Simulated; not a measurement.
Reactions of CH7BSiZn (`C[SiH2][BH][ZnH]`).

Gas-phase electronic energies from the program, PBE0-D4/def2-TZVP geometries. CBS: MP2 limit from def2 TZ/QZ plus the TZ coupled-cluster correction, frozen cores. This one scheme is used for every species, atoms too. DFT in def2-TZVPP. No spin–orbit coupling; open shells (•) take unrestricted orbitals. Spin–orbit coupling would lower the free atoms: a little for B, C, Si. Bonds to Zn are less sure, by a few kJ/mol each and by 10 to 20 or more in all where they break to atoms, as the def2 sets lack core-valence functions. Scalar relativity is left out up to krypton. Each species was taken in one conformer, which may not be the lowest. Close contacts that the SMILES don't draw, and that count in the energies: Cl···B 2.17 Å in `C[SiH2]BCCl`.

| reaction | PBE-D4 (kJ/mol) | MP2/CBS(def2) (kJ/mol) | CCSD(T)/CBS(def2) (kJ/mol) |
| --- | --- | --- | --- |
| `C[SiH2][BH][ZnH]` + `NBCl` → `C[SiH2]BN` + `Cl[BH][ZnH]` | -4 | -1 | -2 |
| `C[SiH2][BH][ZnH]` + CH₃OH → `CO[BH][ZnH]` + `C[SiH3]` | -155 | -164 | -158 |
| `C[SiH2][BH][ZnH]` + CH₄ → `C[BH][ZnH]` + `C[SiH3]` | -2 | -11 | -6 |
| `C[SiH2][BH][ZnH]` + `ClC[SiH2]Cl` → `C[SiH2]BCCl` + `Cl[SiH2][ZnH]` | -64 | -53 | -50 |
| `C[SiH2][BH][ZnH]` + `COCN` → `CB[SiH2]C` + `NC[O][ZnH]` | -143 | -163 | -151 |
| `C[SiH2][BH][ZnH]` + `CC(F)Cl` → `C[SiH2]C(F)Cl` + `C[BH][ZnH]` | -17 | -22 | -16 |
| `C[SiH2][BH][ZnH]` + H₂O → `C[SiH2]BO` + `[ZnH2]` | -151 | -148 | -147 |
| `C[SiH2][BH][ZnH]` + `BNC` → `B[N](C)[ZnH]` + `B[SiH2]C` | -19 | -39 | -32 |
| `C[SiH2][BH][ZnH]` → B• + C• + 7 H• + Si• + Zn (atom) | 3283 | 3266 | 3261 |
| `C[SiH2][BH][ZnH]` + `BC([SiH3])Cl` → `B[CH]([SiH3])[ZnH]` + `C[SiH2]BCl` | -217 | -238 | -226 |

Largest T1 diagnostic: 0.017, for Zn (atom).

Wall times of runs on species here (3 to 13 atoms): PBE-D4/def2-TZVPP single point (26 runs), 0.25 to 5.5 s each; PBE0-D4/def2-TZVP vibrational analysis (18 runs), 0.8 s to 4.4 min each. They ran on 2 to 4 threads of various AMD EPYC, Arm Neoverse and Intel Xeon processors (where recorded). Some hosts were shared, and the program was a development build.
